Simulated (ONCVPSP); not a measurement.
# Cs ONCV: all-electron and pseudo phase curves

| Item | Value |
| --- | --- |
| Element | Cs |
| Generator | ONCVPSP 4.0.1 |
| Type | optimised norm-conserving Vanderbilt (ONCV) |
| Functional | LDA (Perdew-Wang 92) |
| Relativity | fully relativistic |
| Frozen core | [Kr] 4d10 |
| Valence charge | 9 |
| Reference configuration | 5s2 5p6 5d0.5 6s0.5 |
| Partial waves | 5s+6s: rc 3.00 bohr, ncon 4, nbas 7, qcut 4.2 1/bohr, 2 projectors; 5p: rc 2.45 bohr, ncon 4, nbas 8, qcut 5.1 1/bohr, 2 projectors, debl 2.7 Ha; 5d: rc 4.00 bohr, ncon 4, nbas 7, qcut 2.5 1/bohr, 2 projectors, debl 3.1 Ha |
| Local potential | polynomial inside 1.60 bohr (lpopt 5, dvloc0 1 Ha) |
| Core correction | none |

Open shells are filled in proportion to 2j + 1.

The phase is arctan(r·R′/R) of the radial function R(r), unwrapped; energies in Ha, scanned from -2 to 5 Ha. A pole is an energy at which the radial function vanishes at the test radius. The pseudo phase is shifted by a multiple of π to meet the all-electron one at the reference energy, and phase errors are pseudo minus all-electron; the curves can meet again beyond the range given. Levels narrower than the energy grid can be missing from the lists of poles.

| channel | radius (bohr) | reference energy (Ha) | poles, all-electron | poles, pseudo | unbroken range about the reference energy with phases within 0.05 rad | phase error 1 Ha above the reference energy (rad) |
| --- | --- | --- | --- | --- | --- | --- |
| s | 3.05 | -0.08 | -0.90, 1.80 | -0.90, 1.08, 1.89 | below 1.0 | -0.021 |
| p3/2 | 2.49 | -0.48 | 0.14, 4.63 | 0.14, 4.38 | below 4.8 | -0.001 |
| p1/2 | 2.49 | -0.54 | -0.00, 4.40 | -0.00, 4.23 | below 4.8 | -0.001 |
| d5/2 | 4.07 | -0.02 | 0.23, 1.61, 3.81 | 0.35, 3.59 | -0.1 to 0.1 | +2.667 |
| d3/2 | 4.07 | -0.02 | 0.22, 1.59, 3.79 | 0.33, 3.15, 3.61 | -0.1 to 0.1 | +2.677 |

Note: no bound ghost flagged; GHOST(+) flagged for s at 29.7 eV, d5/2 at 83.7 eV, d3/2 at 86.3 eV, p3/2 at 153.4 eV, p1/2 at 155.9 eV.

Phases in the s channel:

```json
{"E (Ha)": "-1.98", "all-electron": "1.328", "pseudo": "1.328"}
{"E (Ha)": "-1.80", "all-electron": "1.302", "pseudo": "1.302"}
{"E (Ha)": "-1.62", "all-electron": "1.263", "pseudo": "1.262"}
{"E (Ha)": "-1.44", "all-electron": "1.193", "pseudo": "1.193"}
{"E (Ha)": "-1.26", "all-electron": "1.008", "pseudo": "1.008"}
{"E (Ha)": "-1.08", "all-electron": "-0.507", "pseudo": "-0.507"}
{"E (Ha)": "-0.90", "all-electron": "-1.567", "pseudo": "-1.567"}
{"E (Ha)": "-0.72", "all-electron": "-1.737", "pseudo": "-1.737"}
{"E (Ha)": "-0.54", "all-electron": "-1.838", "pseudo": "-1.838"}
{"E (Ha)": "-0.36", "all-electron": "-1.943", "pseudo": "-1.943"}
{"E (Ha)": "-0.18", "all-electron": "-2.097", "pseudo": "-2.097"}
{"E (Ha)": "0.00", "all-electron": "-2.385", "pseudo": "-2.385"}
{"E (Ha)": "0.18", "all-electron": "-3.000", "pseudo": "-3.002"}
{"E (Ha)": "0.36", "all-electron": "-3.777", "pseudo": "-3.782"}
{"E (Ha)": "0.54", "all-electron": "-4.194", "pseudo": "-4.201"}
{"E (Ha)": "0.72", "all-electron": "-4.390", "pseudo": "-4.400"}
{"E (Ha)": "0.90", "all-electron": "-4.498", "pseudo": "-4.517"}
{"E (Ha)": "1.08", "all-electron": "-4.567", "pseudo": "-4.683"}
{"E (Ha)": "1.26", "all-electron": "-4.616", "pseudo": "-7.720"}
{"E (Ha)": "1.44", "all-electron": "-4.654", "pseudo": "-7.776"}
{"E (Ha)": "1.62", "all-electron": "-4.685", "pseudo": "-7.812"}
{"E (Ha)": "1.80", "all-electron": "-4.713", "pseudo": "-7.841"}
{"E (Ha)": "1.98", "all-electron": "-4.739", "pseudo": "-7.867"}
{"E (Ha)": "2.16", "all-electron": "-4.765", "pseudo": "-7.892"}
{"E (Ha)": "2.34", "all-electron": "-4.794", "pseudo": "-7.918"}
{"E (Ha)": "2.52", "all-electron": "-4.827", "pseudo": "-7.947"}
{"E (Ha)": "2.70", "all-electron": "-4.868", "pseudo": "-7.982"}
{"E (Ha)": "2.88", "all-electron": "-4.928", "pseudo": "-8.029"}
{"E (Ha)": "3.06", "all-electron": "-5.025", "pseudo": "-8.099"}
{"E (Ha)": "3.24", "all-electron": "-5.221", "pseudo": "-8.226"}
{"E (Ha)": "3.42", "all-electron": "-5.765", "pseudo": "-8.527"}
{"E (Ha)": "3.60", "all-electron": "-6.843", "pseudo": "-9.431"}
{"E (Ha)": "3.78", "all-electron": "-7.357", "pseudo": "-10.332"}
{"E (Ha)": "3.96", "all-electron": "-7.545", "pseudo": "-10.631"}
{"E (Ha)": "4.14", "all-electron": "-7.637", "pseudo": "-10.756"}
{"E (Ha)": "4.32", "all-electron": "-7.692", "pseudo": "-10.824"}
{"E (Ha)": "4.50", "all-electron": "-7.729", "pseudo": "-10.867"}
{"E (Ha)": "4.68", "all-electron": "-7.757", "pseudo": "-10.899"}
{"E (Ha)": "4.86", "all-electron": "-7.778", "pseudo": "-10.923"}
```

The ONCVPSP run behind this took 8.4 s on one thread (processor not recorded).
